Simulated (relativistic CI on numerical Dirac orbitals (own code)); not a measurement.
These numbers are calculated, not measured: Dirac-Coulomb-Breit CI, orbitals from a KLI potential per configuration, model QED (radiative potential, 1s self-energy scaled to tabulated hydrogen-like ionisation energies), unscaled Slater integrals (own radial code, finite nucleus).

Configuration list (outside the closed core [Ne]): 3s2, 3s 3p, 3p2, 3s 3d, 3d2, 3p 3d, 3p 4s, 3d 4s, 3s 4s, 3s 4p, 3s 4d, 3s 4f, 3s 5s, 3s 5p, 4s2, 3s 5d, 3s 5f, 3s 5g, 3s 6s, 3s 6p, 3s 6d. Levels of other configurations are missing.

At this charge energies of transitions that change n are usually good to better than 1 %, and those within a shell (Δn = 0) to a few per cent.

Outline of the computed level scheme of Ra LXXVII. Lowest level of each configuration: 3s2 1S_0 at 0.00 eV; 3s 3p 3P°_0 at 186.73 eV; 3p2 3P_0 at 443.47 eV; 3s 3d 3D_1 at 1307.17 eV; 3p 3d 3F°_2 at 1507.13 eV; 3d2 3F_2 at 2632.19 eV; 3s 4s 3S_1 at 4930.19 eV; 3s 4p 3P°_0 at 5026.95 eV; 3p 4s 3P°_0 at 5150.86 eV.

Some strong electric-dipole decays among the lowest 43 levels: 3s 4s 1S_0 → 3s 3p 1P°_1 (1.3e+14 s⁻¹); 3p 4s 3P°_0 → 3p2 3P_1 (1.2e+14 s⁻¹); 3s 4s 3S_1 → 3s 3p 3P°_2 (1.0e+14 s⁻¹); 3s 4p 3P°_1 → 3s2 1S_0 (9.6e+13 s⁻¹); 3s 4p 1P°_1 → 3s2 1S_0 (8.6e+13 s⁻¹); 3p 4s 3P°_1 → 3p2 1D_2 (7.5e+13 s⁻¹); 3s 4s 1S_0 → 3s 3p 3P°_1 (3.2e+13 s⁻¹); 3s 4s 3S_1 → 3s 3p 3P°_1 (2.7e+13 s⁻¹).

LS names give the leading component of a level, which can be under half, so a name can repeat, a term be missing and a line seem to break the LS rules.

Cost: the calculation behind this took 1.3 s (wall time) on one thread (processor not recorded).
